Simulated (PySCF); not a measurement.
Spectra and structures to be paired. Theory: PySCF 2.14.0, density-fitted response routines, TDDFT B3LYP/def2-SVPD, vertical, gas phase, core orbitals frozen in the response. Geometries: PBE0-D3(BJ)/def2-SVP; one conformer of each isolated species. Triplets are in the Tamm–Dancoff approximation. Atoms past krypton carry core potentials; spin–orbit coupling is left out.

A. HCF2CH2OH (`OCC(F)F`)
B. Zr(NCS)4, `S=C=[N][Zr]([N]=C=S)([N]=C=S)[N]=C=S`
C. PhCHF2 (`FC(F)c1ccccc1`)
D. fluorocyanoacetylene (`N#CC#CF`)

Lowest singlet levels (six at most, fewer where fewer were computed) with oscillator strengths:

1. 353 nm (f 0.000 summed over 3 states); 339 nm (f 0.088 summed over 3 states); 330 nm (f 0.000 summed over 3 states) [of 10 roots; the last level is left out, as the window may have cut its degenerate partner]; T1 3.31 eV
2. 170 nm (f 0.009); 156 nm (f 0.042); 143 nm (f 0.007); 141 nm (f 0.009); 139 nm (f 0.033); 135 nm (f 0.009); T1 6.97 eV
3. 230 nm (f 0.000); 223 nm (f 0.000 summed over 2 states); 176 nm (f 0.034 summed over 2 states); 159 nm (f 0.000); 156 nm (f 0.028 summed over 2 states); 154 nm (f 0.000 summed over 2 states); T1 4.40 eV
4. 232 nm (f 0.002); 207 nm (f 0.020); 179 nm (f 0.438); 178 nm (f 0.599); 177 nm (f 0.087); 175 nm (f 0.035); T1 4.10 eV

Question: Match each spectrum to its molecule.

Answer: 1 = B, 2 = A, 3 = D, 4 = C.
- A: S1 at 7.28 eV, HOMO→LUMO (92%); Löwdin shares by element: HOMO oxygen 62%, carbon 20%, hydrogen 7% or more; LUMO carbon 38%, oxygen 18%, hydrogen 11% or more (atoms not listed hold the other 34%); HOMO -8.30 and LUMO 0.13 eV.
- B: S1 at 3.51 eV, HOMO-2/HOMO-1/HOMO→LUMO/LUMO+1 (≥95%); for S1 the Löwdin share of zirconium is at most 9% in HOMO and 43% in LUMO; HOMO -7.63 and LUMO -3.30 eV.
- C: S1 at 5.34 eV, HOMO-1→LUMO (29%), HOMO→LUMO (27%), HOMO→LUMO+1 (24%); Löwdin shares by element: HOMO carbon 73% or more (atoms not listed hold the other 27%); LUMO carbon 67% or more (atoms not listed hold the other 33%); HOMO -7.48 and LUMO -1.08 eV.
- D: S1 at 5.39 eV, HOMO-1/HOMO→LUMO/LUMO+1 (≥82%); Löwdin shares by element: HOMO (one of a set within 0.03 eV) carbon 66%, nitrogen 24%; LUMO (one of a set within 0.03 eV) carbon 64%, nitrogen 27%; HOMO -8.70 and LUMO -1.59 eV; point group C∞v, 6 of its 10 listed states under f = 0.0005.
C and D have S1 within 0.06 eV of each other; their strongest listed levels stand at 6.95 eV (f 0.599) and 7.05 eV (f 0.034).

A slash joins orbitals within 0.01 eV of each other, whose weights are summed (≥ marks a lower bound).

Cost: 4 timed runs behind this (TDDFT B3LYP/def2-SVPD; inputs of 5 to 15 atoms) took 9 s to 7.5 min of wall time each, on one thread of various AMD EPYC, Arm Neoverse and Intel Xeon processors (where recorded). Some hosts were shared, so the times are rough.
